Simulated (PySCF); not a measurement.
## Simulated absorption spectrum

Species: C3H14Ge3.
SMILES: `C[CH](C)[GeH2][GeH2][GeH3]`

Method: TDDFT B3LYP/def2-SVPD, vertical, gas phase, core orbitals frozen in the response (PySCF). One conformer (not necessarily the lowest) at the PBE0-D3(BJ)/def2-SVP geometry, without solvent, vibrations or thermal averaging. The B3LYP/def2-SVPD calculation is non-relativistic and has no spin–orbit coupling, an omission that weighs most on germanium. Torsions of this conformer, `[CH3:1][CH:2]([CH3:3])[GeH2:4][GeH2:5][GeH3:6]`: C1–C2–Ge4–Ge5 55°, C2–Ge4–Ge5–Ge6 -84°.

Computed states:

```csv
state,E (eV),f
S1,6.28,0.247
S2,6.35,0.027
S3,6.41,0.015
S4,6.69,0.029
S5,6.79,0.224
S6,6.89,0.042
S7,6.96,0.017
S8,7.02,0.032
S9,7.09,0.070
S10,7.14,0.044
```

Each state is given a Gaussian of 0.5 eV full width at half maximum, with ε(max) = 2.175×10⁸ f / Δν̃ (Δν̃ the width in cm⁻¹). The width is an assumption, not a result. The curve ends short of the highest state used, and states not computed would add to its high-energy end.

(1) Give the broadened spectrum and its maxima.

(2) Coming from long wavelengths, where does ε first pass 100 L mol⁻¹ cm⁻¹?

(3) On this curve, what absorbance would a 10⁻⁴ mol/L sample give at 222 nm over a 1 cm path?

Answers

(1) 
```csv
λ (nm),ε (L mol⁻¹ cm⁻¹)
189.7,16089
191.2,16082
192.7,16359
194.2,16678
195.7,16783
197.2,16469
198.7,15638
200.2,14306
201.7,12584
203.2,10637
204.8,8514
206.3,6642
207.8,4992
209.3,3621
210.8,2537
212.3,1720
213.8,1130
215.3,720
216.8,446
218.3,269
219.8,158
221.3,90
222.8,50
224.3,27
```

Maxima: 195 nm (6.34 eV), ε about 17000, made up of S1 (75%) (ε in L mol⁻¹ cm⁻¹; maxima over ε = 5, shares over 10%). At its high-energy end, 6.54 eV, the curve is still rising (ε about 16000, from S1 and S5).

(2) At about 221 nm (5.61 eV), 0.67 eV below S1.

(3) 222 nm is 5.585 eV, where ε is about 69 L mol⁻¹ cm⁻¹, so A = ε c l ≈ 0.0069 (Beer–Lambert, with the gas-phase spectrum and the assumed width).

All these states lie below the vertical ionisation energy of 9.05 eV (ΔSCF).

The TDDFT B3LYP/def2-SVPD run behind this (20 atoms in its input) took 9.7 min (wall time) on one thread (processor not recorded).
